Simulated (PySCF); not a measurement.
Compound: C5H9FSe.
Numbering: `[CH3:1][C@@H:2]1[CH2:3][CH2:4][Se:5][C@@H:6]1[F:7]` (hydrogens: H8, H9, H10 on C1; H11 on C2; H12, H13 on C3; H14, H15 on C4; H16 on C6)

Structure used (GFN2-xTB), in Å, numbered top down from 1:
```xyz
16
C5H9FSe angstrom
C     -1.8533    0.2737   -0.3245
C     -0.4000    0.4069    0.1151
C      0.5940   -0.1275   -0.9166
C      1.9893    0.0212   -0.3357
Se     1.8380   -0.4535    1.5853
C     -0.1290   -0.3713    1.3981
F     -0.6169   -1.6460    1.3097
H     -2.5209    0.6375    0.4535
H     -2.0244    0.8542   -1.2277
H     -2.0937   -0.7674   -0.5272
H     -0.1700    1.4592    0.3202
H      0.5153    0.4154   -1.8594
H      0.3734   -1.1803   -1.1044
H      2.7198   -0.6380   -0.8026
H      2.3434    1.0521   -0.3903
H     -0.5728    0.0726    2.2948
```

The closed-shell SCF was solved with PySCF and density fitting under several settings on one GFN2-xTB geometry (grid level 2 and gas phase unless stated).

```csv
settings,basis functions,SCF cycles,E (Eh),HOMO (eV),LUMO (eV),dipole (D)
PBE0/pcSseg-1,188,12,-2696.4456,-6.34,0.12,2.54
PBE0/def2-SVPD,236,11,-2696.2475,-6.36,-0.19,2.60
"PBE0/pcSseg-1, fitting basis def2-universal-jkfit, level shift 0.1 Eh",188,10,-2696.4456,-6.34,0.12,2.54
"BLYP/pcSseg-1, grid level 3",188,13,-2696.9875,-4.94,-0.66,2.31
"PBE0/pcSseg-0, IEF-PCM chloroform, grid level 1, fitting basis def2-universal-jkfit",97,9,-2693.3658,-6.50,0.35,3.28
```

Question: Estimate the row for these settings: PBE/6-31G, IEF-PCM benzene, grid level 4.

Answer: 
```csv
settings,basis functions,SCF cycles,E (Eh),HOMO (eV),LUMO (eV),dipole (D)
"PBE/6-31G, IEF-PCM benzene, grid level 4",99,12,-2696.1867,-5.07,-0.58,3.10
```

Question: Over all rows, what range does the HOMO–LUMO gap span?

Answer: From 4.28 eV (BLYP/pcSseg-1, grid level 3) to 6.85 eV (PBE0/pcSseg-0, IEF-PCM chloroform, grid level 1, fitting basis def2-universal-jkfit). The functional of the narrowest has no exact exchange, that of the widest 25 % exact exchange.

Question: And the dipole moment?

Answer: From 2.31 D (BLYP/pcSseg-1, grid level 3) to 3.28 D (PBE0/pcSseg-0, IEF-PCM chloroform, grid level 1, fitting basis def2-universal-jkfit); the largest is 1.42 times the smallest, and the median is 2.57 D.

Question: Compare two rows with the functional PBE0: PBE0/pcSseg-1 and PBE0/def2-SVPD. Which energy is lower, and by how much?

Answer: PBE0/pcSseg-1 (188 functions) lies 0.1981 Eh or 124 kcal/mol below PBE0/def2-SVPD (236 functions). The smaller set gives the lower energy; the two sets aren't nested, so the variational bound doesn't order them by size.

Cycle counts include a coarse-grid stage where the run had one. The structure is a single GFN2-xTB conformer; no vibrational corrections.

Wall times with 16 atoms in the input: PBE0/pcSseg-0 indirect spin-spin coupling, 12 s; PBE/6-31G NMR shielding, 17 s; PBE0/pcSseg-1 NMR shielding (2 runs), 23 s each; TDDFT PBE0/def2-SVPD, 33 s; BLYP/pcSseg-1 NMR shielding, 33 s. They ran on one thread of Intel Xeon 6975P-C. This isn't a like-for-like benchmark. The hosts were shared with other jobs, which can slow a run.
